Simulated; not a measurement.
cis-PdMe2(SMe2)2 (C₆H₁₈PdS₂). Total charge 0; singlet. Geometry PBE-D4/def2-SVP, basis def2-TZVP.

```tsv
atom	x (Å)	y (Å)	z (Å)
Pd1	0.6690	-0.1724	-0.0344
C2	2.3230	0.6245	-0.9269
H3	2.2005	0.5510	-2.0300
H4	3.2773	0.1368	-0.6497
H5	2.3838	1.6989	-0.6391
C6	1.8429	-1.6870	0.6700
H7	1.8950	-1.6094	1.7788
H8	2.8764	-1.6938	0.2724
H9	1.3564	-2.6511	0.3961
S10	-1.3460	-0.9774	1.0921
C11	-0.9781	-2.2942	2.2914
C12	-2.2294	-1.9480	-0.1740
H13	-0.3464	-3.0801	1.8332
H14	-1.9218	-2.7237	2.6805
H15	-0.4165	-1.8229	3.1199
H16	-1.5753	-2.7481	-0.5727
H17	-3.1611	-2.3763	0.2468
H18	-2.4796	-1.2405	-0.9870
S19	-0.8404	1.5364	-0.9193
C20	-0.0622	2.5064	-2.2460
C21	-0.9188	2.8043	0.3880
H22	0.9374	2.8674	-1.9353
H23	-0.7174	3.3537	-2.5282
H24	0.0567	1.8261	-3.1101
H25	0.0988	3.1660	0.6347
H26	-1.5688	3.6454	0.0738
H27	-1.3554	2.3078	1.2749
```

```
run  HOMO (eV)  LUMO (eV)
  A      -4.31      -0.73
  B      -4.56      -0.95
  C      -5.45       0.11
  D      -6.77       0.98
  E      -4.45      -0.52
```

In the def2 sets Pd takes a core potential; there is no spin–orbit coupling.

Problem. The runs used CAM-B3LYP, LDA (SPW92), PBE, PBE0, r2SCAN. Estimate which is which.

Solution. A PBE (0 % exact exchange); B LDA (SPW92) (0 % exact exchange); C PBE0 (25 % exact exchange); D CAM-B3LYP (range-separated); E r2SCAN (0 % exact exchange). Exact exchange lowers occupied and raises empty levels; among semilocal functionals meta-GGAs tend to open the gap a little, and such runs are hard to tell apart. The gap grows from 3.58 eV (PBE) to 7.75 eV (CAM-B3LYP).

Time and hardware: 5 timed runs behind this (inputs of 27 atoms) needed 6 to 35 s of wall time each (median 20 s), on 4 threads of Arm Neoverse V1. For example: PBE-D4/def2-TZVP single point, 13 s. Launch command: `dft run in.yaml --threads 4 --pin off --events-out ev --progress --plain --max-ram 9574MiB`. The hosts were shared with other jobs. The program was a development build.
